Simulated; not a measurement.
Initial-state core-level shifts of the dubnium ion Db+ when its valence configuration changes from [Rn] 5f14 6d2 7s2. Method: scalar-relativistic Kohn-Sham, PBE, spin-unpolarised, spherical densities, finite nucleus; Fermi nuclear charge, rms radius 5.96 fm (estimated from 0.836 A^(1/3) + 0.57 fm); computed with a radial shooting solver on a logarithmic mesh with Libxc functionals. Shifts are changes of the shell-averaged eigenvalues in eV (positive: less bound); the change of the density at the nucleus, which sets a Mossbauer isomer shift, is in e/bohr^3, on a base of 2.137e+07.

| valence | 2s | 4s | 5p | 6p | density at nucleus |
|---|---|---|---|---|---|
| 5f14 6d1.5 7s2 7p0.5 | -1.794 | -1.777 | -1.779 | -1.684 | +76 |
| 5f12 6d2 7s2 7p2 | -22.448 | -23.133 | -21.951 | -13.021 | +1244 |
| 5f13 6d2.5 7s2 7p0.5 | -9.085 | -9.449 | -8.934 | -4.781 | +519 |
| 5f12.5 6d1.5 7s2 7p2 | -18.610 | -19.094 | -18.251 | -11.505 | +1009 |
| 5f13 6d3 7s2 | -7.225 | -7.607 | -7.094 | -3.055 | +437 |
| 5f14 6d1 7s2 7p1 | -3.624 | -3.588 | -3.590 | -3.382 | +155 |
| 5f14 6d2 7s1 7p1 | -1.915 | -1.917 | -1.915 | -1.865 | -675 |
| 5f13.5 6d2.5 7s1.5 7p0.5 | -4.555 | -4.745 | -4.502 | -2.488 | -125 |
| 5f14 6d2 7p2 | -3.749 | -3.752 | -3.749 | -3.639 | -1415 |

Timing: 10 timed runs behind this needed 0.21 to 0.23 s of wall time each (median 0.22 s), on one thread (processor not recorded).
